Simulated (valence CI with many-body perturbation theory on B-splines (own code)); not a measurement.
The numbers below are computed, except where a source is named.
Cn⁷⁹⁺: what the settings do

Method: configuration interaction combined with many-body perturbation theory (CI+MBPT): five valence electrons over a frozen Dirac-Fock core [Ar] 3d10, a basis of 6 s, 6 p, 5 d, 3 f, 1 g functions for each j, with the one-electron correlation potential Σ1, the two-electron term Σ2, the three-electron term Σ3, Breit, model QED; selected CI, second order for the rest, scaled by the run's own slope (own B-spline code, finite nucleus).

No measured spectrum was set against this ion. As an estimate, large intervals hold to a few tenths of a per cent, small ones and those within an open d or f shell to about a per cent. Among the levels kept, up to 490 cm⁻¹ of a level comes from second order outside the variational space, and about a tenth of that is noise between levels of different J, which matters for small intervals. The start configuration was taken from a lighter ion of the sequence.

The reference run has the lowest level (4s^2 4p1/2^2 4p3/2) J=3/2 and an ionisation energy of 6594.03 eV. Its largest variational space holds 10000 state functions.

Levels are named by their leading jj configuration (3d3/2^4 stands for four electrons in 3d with j = 3/2), which in mixed levels can hold well under half, so a name can repeat and another be missing. Letters in brackets count levels of one name in rising energy.

Changed runs:
A. scale of Σ1 1 → 0; scale of Σ2 1 → 0; three-electron term on → off; cutoff of virtual states (hartree) 25088 → 392000
B. scale of Σ2 1 → 1.2; cutoff of virtual states (hartree) 25088 → 11760
C. orbitals per symmetry with explicit Σ2 and valence Breit (the others get mean screening factors) 5 → 7
D. closed core [Ar] 3d10 → [Ar] 3d10 4s1 (bad on purpose)

Excitation energies of the reference run in cm⁻¹, and shifts in cm⁻¹:

```
                             Level  Reference       A      B        C
        (4s^2 4p1/2^2 4d3/2) J=3/2    2410610   +6681   -606        0
        (4s^2 4p1/2^2 4d5/2) J=5/2    3894860   +9249  -1596     +6.9
        (4s^2 4p1/2^2 4f5/2) J=5/2    6457500  +12867  -1652     -3.3
        (4s^2 4p1/2^2 4f7/2) J=7/2    6936950  +10845  -1548     -4.5
        (4s^2 4p1/2 4p3/2^2) J=3/2    7568410  -14407  +1203      -22
        (4s^2 4p1/2 4p3/2^2) J=5/2    7639800  -13272  +1043      -18
        (4s^2 4p1/2 4p3/2^2) J=1/2    7740020  -12254   +871      -30
        (4s 4p1/2^2 4p3/2^2) J=5/2    9287970  -10627   +883      -12
        (4s 4p1/2^2 4p3/2^2) J=1/2    9508920   -6470   +151      -24
        (4s 4p1/2^2 4p3/2^2) J=3/2    9520390   -4136   -327      -14
(4s^2 4p1/2 4p3/2 4d3/2) J=5/2 [a]    9957160   -8301   +684      -16
(4s^2 4p1/2 4p3/2 4d3/2) J=3/2 [a]    9973360   -7282   +476      -17
            Ionisation energy (eV)    6594.03   -2.14  +0.16  -0.0026
```

Run D: It gave no result: the perturbation theory needs a core of closed shells. The program said: "the core must hold closed shells only".

Run times: 4 of the runs behind this took 33 to 36 s of wall time each, on one thread of Arm Neoverse V1. The hosts were shared with other jobs, which can slow a run.
